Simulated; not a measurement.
**Which method gave which barrier?**

Saddle point of CH₇AlO₃, closed shell (AlH₃O₃ ([OH][Al]([OH])[OH]) + CH₄ → CH₅AlO₂ ([CH3][Al]([OH])[OH]) + H₂O (still joined by a long Al–O bond); bonds formed: Al1–C6, O2–H5; bonds broken: H5–C6; bonds weakened to dative contacts: Al1–O2), PBE0-D4/def2-TZVP structure:

Al1  (0.558, 0.166, 0.259)
O2  (-0.003, 1.476, -0.912)
O3  (0.607, 0.545, 1.915)
O4  (1.820, -0.650, -0.552)
H5  (-0.822, 0.597, -0.797)
C6  (-1.366, -0.594, -0.125)
H7  (0.428, 1.501, -1.773)
H8  (1.409, 0.758, 2.387)
H9  (2.428, -1.249, -0.125)
H10  (-1.815, -0.508, 0.868)
H11  (-1.066, -1.631, -0.306)
H12  (-2.177, -0.411, -0.839)
(Å)

Program: an electronic-structure code. Basis: def2-TZVPP, with def2-QZVPP for the basis limit. Cores are frozen in the correlated methods. Extrapolation: Hartree–Fock as exp(−7.88 √X), correlation as X^−2.97. Four methods, as single points on the PBE0-D4 structures, gave these electronic barriers from the start structure: 118.4, 126.9, 147.5, 202.0 kJ/mol.

Task: The methods were, in alphabetical order, CCSD(T), HF, PBE-D4, r2SCAN-D4. Which gave which? (Judge from chemistry; the calculation decides.)

Result: By the calculation: PBE-D4 118.4; r2SCAN-D4 126.9; CCSD(T) 147.5; HF 202.0 kJ/mol. For comparison, CCSD(T) at an estimated basis limit (MP2 extrapolated from triple and quadruple zeta, plus CCSD(T) − MP2 in triple zeta) gives 146.4 kJ/mol.

T1 diagnostic: at most 0.012.

Labels in which every atom is bracketed show which atoms are joined, not bond orders.

For scale, one of the runs: CCSD(T)/def2-TZVPP, 264 basis functions, launched by `dft run in.yaml --threads 8 --pin off --events-out ev --progress --plain --max-ram 19148MiB`. Hardware: 8 CPU threads of an Intel Xeon, shared host. Wall time 51 s; peak host memory 6.8 GiB.
